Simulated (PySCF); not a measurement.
The PySCF input:
```python
from pyscf import gto, scf, dft, solvent

mol = gto.Mole()
mol.atom = '''
    C     1.752156    0.251476   -0.687494
    C     0.650724   -0.063023    0.174551
    C    -0.687601    0.059309   -0.164420
    C    -1.725363   -0.245536    0.671225
    H     2.197628    1.231536   -0.690199
    H     2.198931   -0.497077   -1.319184
    H     0.876362   -0.427372    1.176344
    H    -0.915441    0.421177   -1.159399
    H    -2.747596   -0.133189    0.360350
    H    -1.549378   -0.608430    1.668917
'''
mol.basis = '6-31g*'
mol.charge = 0
mol.spin = 2
mol.verbose = 4
mol.build()

mf = dft.UKS(mol)
mf.xc = 'm062x'
mf = mf.PCM()
mf.with_solvent.method = 'IEF-PCM'
mf.with_solvent.eps = 8.93
mf.with_solvent.vdw_scale = 1.0
mf.kernel()
```

### Question
What does this run give for the nuclear repulsion energy, dipole moment, Mulliken (on the basis functions themselves) charges in atom order, number of basis functions, HOMO energy?

### Answer

- nuclear repulsion energy: 102.9426 Eh
- dipole moment: 0.31 D
- Mulliken (on the basis functions themselves) charges in atom order: C1 -0.40, C2 -0.17, C3 -0.14, C4 -0.42, H5 0.20, H6 0.20, H7 0.18, H8 0.18, H9 0.19, H10 0.18
- number of basis functions: 68
- HOMO energy: -6.03 eV

These values belong to butadiene's triplet (`mol.spin = 2`) at a triplet geometry, an excited state: the molecule's ground state is a singlet. The HOMO is that of the majority spin. The SCF solution isn't shown to be the lowest triplet.
